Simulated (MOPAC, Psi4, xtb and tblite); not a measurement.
Conformational energy of C9H8OSSe, SMILES COc1ccsc1-c1ccc[se]1. Scanned: dihedral C1–O2–C3–C4; all other coordinates were relaxed at GFN2-xTB. Points at φ and −φ are mirror images. Heavy atoms are numbered in the order of the SMILES COc1ccsc1-c1ccc[se]1, hydrogens after them in the order of the atoms that carry them; the mirror image has the same energies with the sign of each dihedral reversed.

- AM1, restricted, heats of formation // GFN2-xTB (MOPAC)
- GFN2-xTB (xtb and tblite)
- PBE/def2-SVP // GFN2-xTB (Psi4)

Energies in kcal/mol, each method relative to its own lowest point.

```tsv
φ / °	AM1	GFN2-xTB	PBE/def2-SVP
-165	1.8	9.9	5.1
-150	1.7	10.1	5.0
-135	1.6	9.9	5.4
-120	1.1	8.1	4.7
-105	0.6	6.2	3.4
-90	0.2	4.7	2.3
-75	0.0	3.7	1.6
-60	0.0	2.8	1.2
-45	0.2	1.8	0.8
-30	0.2	0.9	0.4
-15	0.2	0.2	0.1
0	0.1	0.0	0.0
15	0.2	0.2	0.1
30	0.2	0.9	0.4
45	0.2	1.8	0.8
60	0.0	2.8	1.2
75	0.0	3.7	1.6
90	0.2	4.7	2.3
105	0.6	6.2	3.4
120	1.1	8.1	4.7
135	1.6	9.9	5.4
150	1.7	10.1	5.0
165	1.8	9.9	5.1
180	1.7	9.9	5.4
```
